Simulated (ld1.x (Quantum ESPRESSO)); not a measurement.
## Which change was made? (Ca, TM)

```
Element                 : calcium
Generator               : ld1.x (Quantum ESPRESSO) 7.5
Type                    : norm-conserving Troullier–Martins (Kleinman–Bylander form)
Functional              : PBEsol
Relativity              : scalar-relativistic
Frozen core             : [Ne]
Valence charge          : 10
Reference configuration : 3s2 3p6 3d1 4s1 4p0
Partial waves           : 3s (bound): rc 1.75 bohr; 3p (bound): rc 1.85 bohr; 3d (bound): rc 2.50 bohr
Local potential         : the d channel
Core correction         : none
```

Occupied shells without a wave of their own: 4s. They enter only through the test configuration that unscreens the potential.

Cutoffs, loose and tight: the cutoffs (Ry, on a coarse ladder) from which the occupation-weighted sum of valence levels, in a spherical-Bessel basis at the reference potential, stays within 10 and 1 mRy of its value at 400 Ry. They do not see the model core or the augmentation charge, which bear on the density cutoff. Test errors are all-electron minus pseudo excitation energies from the reference, over the configurations 3s2 3p6 3d0 4s2 4p0; 3s2 3p6 3d0 4s1 4p0; 3s2 3p6 3d0 4s0 4p0; 3s2 3p6 3d0.5 4s1.5 4p0; 3s2 3p6 3d0 4s1 4p1; 3s2 3p5 3d0 4s2 4p0; 3s2 3p6 3d0 4s0 4p2; variants that change the core or the reference have their own tests. The largest error is taken over the tests solved by every variant that gives reliable tests at all, those not shown here included: 3s2 3p6 3d0 4s0 4p0; 3s2 3p6 3d0 4s0 4p2; 3s2 3p6 3d0 4s1 4p0; 3s2 3p6 3d0 4s1 4p1; 3s2 3p6 3d0 4s2 4p0; 3s2 3p6 3d0.5 4s1.5 4p0.

The base gives: outcome: generated, misses its reference levels by 0.16 eV; cutoff, loose: 35 Ry; cutoff, tight: 60 Ry; bound ghosts: none; largest test error (meV): -471.

Q: After one change the result is: outcome: generated, misses its reference levels by 0.19 eV; cutoff, loose: 30 Ry; cutoff, tight: 60 Ry; bound ghosts: none; largest test error (meV): -984. Which change was it?
A. functional LDA (PZ)
B. wave 3d (bound): rc 2.50 bohr becomes 3d (bound): rc 3.64 bohr
C. reference 3s2 3p6 3d0 4s2 4p0
D. wave 3s (bound): rc 1.75 bohr becomes 3s (bound): rc 2.20 bohr

A: C. The others give: wave 3d (bound): rc 2.50 bohr becomes 3d (bound): rc 3.64 bohr → outcome: generated, misses its reference levels by 1.03 eV; cutoff, loose: 30 Ry; cutoff, tight: 60 Ry; bound ghosts: p; largest test error (meV): -3488 | functional LDA (PZ) → outcome: generated, misses its reference levels by 0.17 eV; cutoff, loose: 35 Ry; cutoff, tight: 60 Ry; bound ghosts: none; largest test error (meV): -513 | wave 3s (bound): rc 1.75 bohr becomes 3s (bound): rc 2.20 bohr → outcome: failed: the pseudo-atom did not reach self-consistency.

Run times: 5 timed runs behind this (1 unconverged or failed) lasted 1.8 to 3.1 s of wall time each (median 2 s), on one thread (processor not recorded).
